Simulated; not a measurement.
Reactions of CH6BNO (`BOCN`).

Computed with an electronic-structure code on PBE0-D4/def2-TZVP structures; ΔE is electronic, products minus reactants. CCSD(T)/CBS adds triple-zeta CCSD(T) − MP2 to the extrapolated MP2 energy (def2 sets, frozen cores). This one scheme is used for every species, atoms too. DFT in def2-TZVPP. Open shells (•) are unrestricted, without spin–orbit coupling. Spin–orbit coupling would lower the free atoms: a little for B, C, O. Each species was taken in one conformer, which may not be the lowest.

```tsv
reaction	PBE-D4 (eV)	B2PLYP (eV)	ωB97X-V (eV)	CCSD/CBS(def2) (eV)
`BOCN` + `N=C[SiH3]` → `NC/N=C/[SiH3]` + `BO`	-0.09	-0.08	-0.07	-0.12
`BOCN` → `[CH2]N`• + `B[O]`•	3.27	3.46	3.56	3.62
`BOCN` + H₂O → `BOCO` + NH₃	0.14	0.11	0.10	0.14
`BOCN` + `O[SiH3]` → `BOCO[SiH3]` + NH₃	0.18	0.16	0.13	0.14
`BOCN` → `CNBO`	-1.76	-1.78	-1.73	-1.80
`BOCN` + `N=CO` → `N=COCN` + `BO`	0.29	0.30	0.29	0.29
`BOCN` → B• + C• + 6 H• + N• + O•	39.60	38.48	38.84	38.11
```

**Question.** Give the CCSD(T)/CBS values in the same order. (Estimate.)

**Answer.** The program gave: -0.12, 3.71, 0.15, 0.14, -1.79, 0.28, 38.65 eV.

Largest T1 diagnostic: 0.040, for `B[O]`•, so its coupled-cluster energy is less sure.

Wall times of runs on species here (3 to 13 atoms): PBE-D4/def2-TZVPP single point (14 runs), 0.25 to 2.8 s each; PBE0-D4/def2-TZVP vibrational analysis (12 runs), 0.8 s to 3.2 min each. They ran on 2 to 4 threads of various AMD EPYC, Arm Neoverse and Intel Xeon processors (where recorded). Some hosts were shared with other jobs. The program was a development build.
